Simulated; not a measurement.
C5H15OSi, doublet: a trajectory.

in.yaml

```yaml
crystal:
  periodic: [false, false, false]
  atoms:
    - {symbol: H, position_ang: [1.558672, -0.124599, 0.210895]}
    - {symbol: C, position_ang: [0.826588, -1.060286, -0.193968]}
    - {symbol: Si, position_ang: [-0.884935, -0.399593, 0.178495]}
    - {symbol: C, position_ang: [-1.133057, 1.182131, -0.792325]}
    - {symbol: C, position_ang: [-1.002363, -0.058082, 2.013694]}
    - {symbol: C, position_ang: [-2.168679, -1.672551, -0.329510]}
    - {symbol: O, position_ang: [2.327390, 0.832590, 0.497864]}
    - {symbol: C, position_ang: [2.905669, 1.287598, -0.678691]}
    - {symbol: H, position_ang: [1.088804, -1.184740, -1.246476]}
    - {symbol: H, position_ang: [1.168053, -1.917232, 0.389179]}
    - {symbol: H, position_ang: [-0.386295, 1.927072, -0.504393]}
    - {symbol: H, position_ang: [-1.044195, 1.008727, -1.868451]}
    - {symbol: H, position_ang: [-2.122756, 1.607814, -0.604357]}
    - {symbol: H, position_ang: [-0.231690, 0.654932, 2.317803]}
    - {symbol: H, position_ang: [-1.977055, 0.361699, 2.276797]}
    - {symbol: H, position_ang: [-0.863919, -0.972382, 2.596918]}
    - {symbol: H, position_ang: [-3.176883, -1.303538, -0.119982]}
    - {symbol: H, position_ang: [-2.034962, -2.609890, 0.216494]}
    - {symbol: H, position_ang: [-2.108026, -1.893644, -1.398095]}
    - {symbol: H, position_ang: [2.169328, 1.642861, -1.411914]}
    - {symbol: H, position_ang: [3.560860, 0.544298, -1.151138]}
    - {symbol: H, position_ang: [3.529251, 2.146916, -0.398738]}
basis:
  gaussian: {orbitals: def2-SVP}
magnetization: {spin_polarized: true, initial_magnetization: 1}
hamiltonian: {xc: lda}
md: {n_steps: 80, timestep: 0.5, temperature: 1000, ensemble: nvt_nose_hoover, seed: 611, initial_velocities: maxwell_boltzmann}
```

Run by:

```bash
dft run in.yaml --threads 4 --pin off --events-out ev --progress --plain --max-ram 46080MiB --backend cuda --devices 0, --max-vram 37GiB
```

What the program printed:

```
Functional definition: SPW92
  name "SPW92"
  cite "Dirac, Proc. Camb. Phil. Soc. 26, 376 (1930) doi:10.1017/S0305004100016108"
  cite "Slater, Phys. Rev. 81, 385 (1951) doi:10.1103/PhysRev.81.385"
  cite "Perdew & Wang, Phys. Rev. B 45, 13244 (1992) doi:10.1103/PhysRevB.45.13244"
  exchange = slater_x
  correlation = pw_c
1999 factors; their error is unknown
mean field evaluation 1: about -15219.5637 eV, gradient 7.4e1 eV
mean field evaluation 2: about -15190.1959 eV, gradient 9.8e1 eV
mean field evaluation 4: about -15245.5888 eV, gradient 1.5e1 eV
mean field evaluation 8: about -15246.5736 eV, gradient 2.6e-1 eV
mean field evaluation 16: about -15246.4867 eV, gradient 3.8e-4 eV
mean field -15246.48673900 eV, -560.2980532183 hartree, gradient 5.2e-5 eV, S^2 0.751920; 1 other end points of the search recorded, 0 dependent functions left out
the calculation of the forces begins
reference -15246.48678024 eV, -560.2980547341 hartree; 34, 33 occupied and 143, 144 virtual orbitals, 1999 factors
md step     0: t =     0.00 fs  T =  1000.0 K  F+E_penalty+E_count = -15246.48673900 eV  E_kin = 2.585200 eV  conserved = -15243.90153902 eV  (44 SCF iters)
md step     1: t =     0.50 fs  T =   981.3 K  F+E_penalty+E_count = -15246.43743668 eV  E_kin = 2.536855 eV  conserved = -15243.90058194 eV  (33 SCF iters)
md step     2: t =     1.00 fs  T =   937.0 K  F+E_penalty+E_count = -15246.32141924 eV  E_kin = 2.422271 eV  conserved = -15243.89915177 eV  (33 SCF iters)
md step     3: t =     1.50 fs  T =   875.3 K  F+E_penalty+E_count = -15246.16064275 eV  E_kin = 2.262849 eV  conserved = -15243.89780717 eV  (33 SCF iters)
md step     4: t =     2.00 fs  T =   804.8 K  F+E_penalty+E_count = -15245.97727662 eV  E_kin = 2.080640 eV  conserved = -15243.89667347 eV  (34 SCF iters)
md step     5: t =     2.50 fs  T =   733.2 K  F+E_penalty+E_count = -15245.79096381 eV  E_kin = 1.895436 eV  conserved = -15243.89560488 eV  (34 SCF iters)
md step     6: t =     3.00 fs  T =   667.5 K  F+E_penalty+E_count = -15245.62010564 eV  E_kin = 1.725725 eV  conserved = -15243.89451937 eV  (34 SCF iters)
md step     7: t =     3.50 fs  T =   614.7 K  F+E_penalty+E_count = -15245.48246504 eV  E_kin = 1.589051 eV  conserved = -15243.89363527 eV  (34 SCF iters)
md step     8: t =     4.00 fs  T =   579.8 K  F+E_penalty+E_count = -15245.39184999 eV  E_kin = 1.498844 eV  conserved = -15243.89333510 eV  (33 SCF iters)
md step     9: t =     4.50 fs  T =   564.5 K  F+E_penalty+E_count = -15245.35274971 eV  E_kin = 1.459432 eV  conserved = -15243.89377969 eV  (34 SCF iters)
md step    10: t =     5.00 fs  T =   566.3 K  F+E_penalty+E_count = -15245.35810016 eV  E_kin = 1.463970 eV  conserved = -15243.89475697 eV  (33 SCF iters)
md step    11: t =     5.50 fs  T =   579.1 K  F+E_penalty+E_count = -15245.39228721 eV  E_kin = 1.497182 eV  conserved = -15243.89592994 eV  (35 SCF iters)
md step    12: t =     6.00 fs  T =   595.7 K  F+E_penalty+E_count = -15245.43615450 eV  E_kin = 1.540102 eV  conserved = -15243.89711270 eV  (35 SCF iters)
md step    13: t =     6.50 fs  T =   608.6 K  F+E_penalty+E_count = -15245.47027994 eV  E_kin = 1.573378 eV  conserved = -15243.89823394 eV  (34 SCF iters)
md step    14: t =     7.00 fs  T =   611.0 K  F+E_penalty+E_count = -15245.47695625 eV  E_kin = 1.579539 eV  conserved = -15243.89905696 eV  (35 SCF iters)
md step    15: t =     7.50 fs  T =   598.6 K  F+E_penalty+E_count = -15245.44456332 eV  E_kin = 1.547539 eV  conserved = -15243.89899896 eV  (34 SCF iters)
md step    16: t =     8.00 fs  T =   573.0 K  F+E_penalty+E_count = -15245.37637987 eV  E_kin = 1.481281 eV  conserved = -15243.89742920 eV  (34 SCF iters)
md step    17: t =     8.50 fs  T =   544.2 K  F+E_penalty+E_count = -15245.29876958 eV  E_kin = 1.406882 eV  conserved = -15243.89458724 eV  (34 SCF iters)
md step    18: t =     9.00 fs  T =   528.6 K  F+E_penalty+E_count = -15245.25576507 eV  E_kin = 1.366610 eV  conserved = -15243.89224197 eV  (34 SCF iters)
[...]
md step    61: t =    30.50 fs  T =   636.5 K  F+E_penalty+E_count = -15245.49456771 eV  E_kin = 1.645501 eV  conserved = -15243.90195568 eV  (32 SCF iters)
md step    62: t =    31.00 fs  T =   571.0 K  F+E_penalty+E_count = -15245.31874375 eV  E_kin = 1.476238 eV  conserved = -15243.89740297 eV  (33 SCF iters)
md step    63: t =    31.50 fs  T =   511.6 K  F+E_penalty+E_count = -15245.15783642 eV  E_kin = 1.322599 eV  conserved = -15243.89196642 eV  (32 SCF iters)
md step    64: t =    32.00 fs  T =   488.2 K  F+E_penalty+E_count = -15245.09406696 eV  E_kin = 1.262076 eV  conserved = -15243.89044538 eV  (31 SCF iters)
md step    65: t =    32.50 fs  T =   509.4 K  F+E_penalty+E_count = -15245.15069613 eV  E_kin = 1.316943 eV  conserved = -15243.89396394 eV  (31 SCF iters)
md step    66: t =    33.00 fs  T =   556.8 K  F+E_penalty+E_count = -15245.27602077 eV  E_kin = 1.439347 eV  conserved = -15243.89879696 eV  (31 SCF iters)
md step    67: t =    33.50 fs  T =   602.3 K  F+E_penalty+E_count = -15245.39433209 eV  E_kin = 1.557145 eV  conserved = -15243.90142537 eV  (32 SCF iters)
md step    68: t =    34.00 fs  T =   627.9 K  F+E_penalty+E_count = -15245.45802302 eV  E_kin = 1.623199 eV  conserved = -15243.90134171 eV  (32 SCF iters)
md step    69: t =    34.50 fs  T =   629.8 K  F+E_penalty+E_count = -15245.45897412 eV  E_kin = 1.628067 eV  conserved = -15243.89978692 eV  (32 SCF iters)
md step    70: t =    35.00 fs  T =   613.5 K  F+E_penalty+E_count = -15245.41286422 eV  E_kin = 1.586080 eV  conserved = -15243.89803222 eV  (32 SCF iters)
md step    71: t =    35.50 fs  T =   587.0 K  F+E_penalty+E_count = -15245.34080223 eV  E_kin = 1.517630 eV  conserved = -15243.89674001 eV  (33 SCF iters)
md step    72: t =    36.00 fs  T =   556.5 K  F+E_penalty+E_count = -15245.25894268 eV  E_kin = 1.438736 eV  conserved = -15243.89601661 eV  (34 SCF iters)
md step    73: t =    36.50 fs  T =   525.5 K  F+E_penalty+E_count = -15245.17622801 eV  E_kin = 1.358535 eV  conserved = -15243.89565684 eV  (34 SCF iters)
md step    74: t =    37.00 fs  T =   495.7 K  F+E_penalty+E_count = -15245.09692744 eV  E_kin = 1.281577 eV  conserved = -15243.89538189 eV  (35 SCF iters)
md step    75: t =    37.50 fs  T =   468.6 K  F+E_penalty+E_count = -15245.02449470 eV  E_kin = 1.211511 eV  conserved = -15243.89500032 eV  (35 SCF iters)
md step    76: t =    38.00 fs  T =   446.3 K  F+E_penalty+E_count = -15244.96425963 eV  E_kin = 1.153714 eV  conserved = -15243.89447900 eV  (35 SCF iters)
md step    77: t =    38.50 fs  T =   431.6 K  F+E_penalty+E_count = -15244.92381544 eV  E_kin = 1.115687 eV  conserved = -15243.89393447 eV  (34 SCF iters)
md step    78: t =    39.00 fs  T =   427.5 K  F+E_penalty+E_count = -15244.91119551 eV  E_kin = 1.105296 eV  conserved = -15243.89357190 eV  (35 SCF iters)
md step    79: t =    39.50 fs  T =   436.2 K  F+E_penalty+E_count = -15244.93171652 eV  E_kin = 1.127686 eV  conserved = -15243.89361220 eV  (35 SCF iters)
md step    80: t =    40.00 fs  T =   457.2 K  F+E_penalty+E_count = -15244.98464141 eV  E_kin = 1.182017 eV  conserved = -15243.89421624 eV  (46 SCF iters)
Total energy: -15244.98468093 eV, -560.2428536026 hartree
Atom 0 at     1.675688    -0.305441     0.320820 Å, force    -0.735009     0.264520    -0.423896 eV/Å
Atom 1 at     0.643669    -1.098930    -0.127268 Å, force     3.707504    -0.584457    -0.781814 eV/Å
Atom 2 at    -0.925000    -0.366139     0.282206 Å, force     0.610253     1.412802    -1.725429 eV/Å
Atom 3 at    -0.742065     1.296611    -0.717072 Å, force     1.239457     0.002540     0.055304 eV/Å
Atom 4 at    -1.262850    -0.181609     2.010252 Å, force    -1.281255     1.214526     2.322820 eV/Å
Atom 5 at    -1.935570    -1.745359    -0.320338 Å, force    -0.930499    -1.099375    -1.238310 eV/Å
Atom 6 at     2.330130     0.876204     0.379093 Å, force    -1.010365    -1.014595    -0.169157 eV/Å
Atom 7 at     2.731548     1.292189    -0.853746 Å, force     1.001247     0.717416     0.618326 eV/Å
Atom 8 at     0.774357    -0.865485    -1.248221 Å, force     0.161235    -0.716058     0.945217 eV/Å
Atom 9 at     0.924824    -2.184840     0.156572 Å, force    -0.295594     1.266562    -0.381932 eV/Å
Atom 10 at     0.051227     1.926882    -0.142383 Å, force    -1.186712    -0.598914    -0.330085 eV/Å
Atom 11 at    -0.088754     1.015452    -1.615232 Å, force    -0.805088     0.053999     0.460265 eV/Å
Atom 12 at    -1.583249     1.932992    -1.111236 Å, force     0.281983    -0.350209     0.486942 eV/Å
Atom 13 at    -0.301980     0.016817     2.607595 Å, force    -1.144108    -0.066049    -0.418445 eV/Å
Atom 14 at    -1.895254     0.819824     1.895368 Å, force     0.779217    -1.580928     1.059489 eV/Å
Atom 15 at    -1.896199    -1.062054     2.454759 Å, force     0.922927     1.469530    -0.514565 eV/Å
Atom 16 at    -2.940107    -1.674536     0.152489 Å, force    -0.216621    -0.174930    -0.357928 eV/Å
Atom 17 at    -1.426643    -2.674144     0.097556 Å, force    -0.471135     0.587747    -0.443760 eV/Å
Atom 18 at    -1.979915    -1.789356    -1.468866 Å, force    -0.137765    -0.172547     1.226062 eV/Å
Atom 19 at     1.917679     1.501005    -1.642722 Å, force     0.655106    -0.174099     0.582583 eV/Å
Atom 20 at     3.620745     0.709872    -1.240566 Å, force    -0.524481    -0.136928    -0.425501 eV/Å
Atom 21 at     3.271255     2.278082    -0.589709 Å, force    -0.620298    -0.320551    -0.546185 eV/Å
Dipole moment:    -0.161289    -0.083066    -0.180638 e Å

[the SCF lines of later steps are left out]
```

The lines “mean field evaluation” count trial sets of orbitals through the whole run, from several starts and some on an approximate energy, so they need not fall steadily or lie above the final value.

The run took 62 s on 4 CPU threads of an AMD EPYC 7R13 and a share of one NVIDIA H100 (shared host), with 1.1 GiB of host memory at its peak.
